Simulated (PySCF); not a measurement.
Compound: C8H9O (doublet state).
Atom-mapped SMILES: `[CH3:1][C:2](=[O:3])[C:4]1=[C:5][CH2:6][CH:7]=[CH:8][CH2:9]1` (hydrogens: H10, H11, H12 on C1; H13, H14 on C6; H15 on C7; H16 on C8; H17, H18 on C9)

Geometry (GFN2-xTB, Å), atoms numbered from 1 in this order:
```
atom  x, y, z in Å
C1     2.829   -0.369    0.214
C2     1.556   -1.157    0.023
O3     1.548   -2.363   -0.093
C4     0.320   -0.353    0.011
C5     0.284    0.955   -0.026
C6    -0.854    1.863   -0.083
C7    -2.133    1.060   -0.209
C8    -2.171   -0.259   -0.165
C9    -0.985   -1.147    0.016
H10    2.957   -0.178    1.279
H11    3.681   -0.944   -0.139
H12    2.763    0.585   -0.300
H13   -0.894    2.485    0.819
H14   -0.764    2.545   -0.936
H15   -3.032    1.646   -0.344
H16   -3.119   -0.774   -0.259
H17   -1.062   -1.695    0.961
H18   -0.933   -1.895   -0.781
```

The hyperfine couplings belong to this conformer and change with its torsions.

Computed, not measured: PySCF 2.14.0, UKS B3LYP, pcH-1 on C H O, non-relativistic, mean-field spin-orbit, GIAO. Geometry: GFN2-xTB, one conformer, isolated molecule. Couplings are sensitive to structure, and on GFN2-xTB geometries they can be far from those on DFT ones. The SCF solution wasn't tested for stability.

Question: Give the principal g shifts and their parts.

Answer: 
```json
{"Δg (ppm)": "relativistic mass correction", "1": "-166", "2": "-166", "3": "-166"}
{"Δg (ppm)": "gauge correction", "1": "28", "2": "8", "3": "8"}
{"Δg (ppm)": "orbital Zeeman/spin–orbit", "1": "-622", "2": "-125", "3": "1328"}
{"Δg (ppm)": "total", "1": "-759", "2": "-283", "3": "1171"}
```

So g = 2.00156, 2.00204, 2.00349 and g_iso = 2.00236; the tensor is rhombic: the two nearest values differ by 25 % of g3 − g1. Axes: g1 points within 2° of the C5–C6 bond.

Question: At 94.23 GHz, how far is the centre of the isotropic spectrum from where a free electron (g = 2.002319) resonates?

Answer: B = hν/(g μB) with μB/h = 13.99624 MHz/mT gives 3362.36 mT for the free electron and 3362.29 mT at g_iso, 0.07 mT lower.

Question: What are the electron Larmor frequencies g μB B/h along the three axes at 3350 mT?

Answer: 93.8480, 93.8703, 93.9385 GHz for g1, g2 and g3, a range of 90.5 MHz.

Question: What effective moment and Curie constant follow for a powder?

Answer: With the mean of g² = 4.0095 and S(S+1) = 0.75: μ_eff = √(⟨g²⟩S(S+1)) = 1.734 μB and χT = 0.12505·⟨g²⟩·S(S+1) = 0.376 cm³ K/mol (cgs; spin-Hamiltonian part alone).

Question: In a frozen sample, at which fields do the three g values resonate at 9.5, 34, 94 and 263 GHz (hyperfine left aside), and which band first spreads them over more than twice a line width of 0.3 mT?

Answer: 
```csv
band,GHz,B(g3) mT,B(g2) mT,B(g1) mT,spread mT
X,9.5,338.79,339.03,339.11,0.33
Q,34.0,1212.50,1213.38,1213.66,1.17
W,94.0,3352.19,3354.63,3355.43,3.23
J,263.0,9379.01,9385.82,9388.06,9.04
```

The spread grows in proportion to the frequency. Q band is the first where it exceeds 0.6 mT.

The Mulliken spin populations are largest on C5 (+0.99), C4 (-0.16) and C9 (+0.08). No atom but C5 exceeds +0.15. The positive populations add up to 1.21 and the negative ones to -0.21, together 2S = 1.

The HOMO–LUMO gaps are 4.86 eV among the α and 4.31 eV among the β orbitals.

The PySCF run behind this (18 atoms in its input) took 1.8 min on one thread of Arm Neoverse V2, with a peak memory of 1.2 GiB. The host was shared with other jobs, which can slow a run.
